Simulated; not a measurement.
Valence configurations of Am III (all share [Rn]). All-electron calculation, Dirac Kohn-Sham, PBE, spin-unpolarised, spherical densities, finite nucleus; open shells fill j = l - 1/2 first; Fermi nuclear charge, rms radius 5.9048 fm. Program: a radial shooting solver on a logarithmic mesh with Libxc functionals. Energies are relative to 5f7; eigenvalues in eV.

valence      E (eV)  e(5f5/2)  e(5f7/2)  e(6d3/2)  e(7p1/2)  e(7p3/2)
5f7           0.000   -16.242   -15.084         -         -         -
5f6.5 6d0.5   1.032   -17.911   -16.711   -14.143         -         -
5f6.5 7p0.5   2.578   -19.217   -18.010         -   -11.824         -
5f6 6d1       2.581   -19.655         -   -14.774         -         -
5f6 7p1       6.217   -22.344         -         -   -12.696         -
5f5 7s2       9.091   -27.234         -         -         -         -
5f5 6d1 7p1  13.140   -26.218         -   -18.006   -13.182         -
5f5 7p2      18.336   -29.038         -         -   -14.356         -
5f4 7p3      37.885   -36.687         -         -   -16.183   -14.033
5f3 6d1 7p3  52.316   -41.020         -   -25.121   -16.577   -14.296

NIST lists [Rn] 5f7 as the ground configuration; this level of theory agrees among the configurations tried. The energies are those of spherical spin-averaged densities, not of single terms.

Cost: 10 timed runs behind this needed 0.18 to 0.2 s of wall time each (median 0.2 s), on one thread (processor not recorded).
